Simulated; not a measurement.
Input:

```yaml
crystal:
  periodic: [false, false, false]
  atoms:
    - { symbol: Si, position_ang: [0.0, 0.0, 0.0] }
    - { symbol: "N", position_ang: [0.0, 0.0, 2.17] }
    - { symbol: H, position_ang: [-0.877, -0.2713, 2.7] }
    - { symbol: H, position_ang: [0.877, 0.2713, 2.7] }
    - { symbol: Cl, position_ang: [2.0086, 0.0, -0.7093] }
    - { symbol: Cl, position_ang: [-1.0032, 1.7381, -0.7093] }
    - { symbol: Cl, position_ang: [-1.0032, -1.7381, -0.7093] }
    - { symbol: O, position_ang: [1.0334, -1.5693, 0.6243] }
    - { symbol: H, position_ang: [0.4671, -2.4013, 0.5398] }
    - { symbol: H, position_ang: [0.6708, -1.0187, 1.7475] }
basis:
  gaussian: { orbitals: "6-31G*" }
hamiltonian:
  xc: pbe0
  dispersion: d4
relax:
  f_tol: 0.15
  max_steps: 25
  restrain:
    - { distance: [0, 7], at: 1.68, k: 30.0 }
    - { distance: [9, 1], at: 1.06, k: 30.0 }
    - { distance: [0, 1], at: 3.02, k: 30.0 }
    - { distance: [9, 7], at: 2.21, k: 30.0 }
output:
  orbitals: {}
```

Command:

```bash
$ dft run input.yaml --threads 4 --pin off --max-ram 5120MiB --backend cpu --events-out ev --progress --plain --runs-dir out
```

Hardware: 4 threads of Intel(R) Xeon(R) Platinum 8259CL CPU @ 2.50GHz (Skylake/Cascade Lake), on a shared host.

Question: Roughly how long does this run take, and how much memory?

Answer: 57 s, with a peak of 0.33 GiB, for 20 ionic steps.
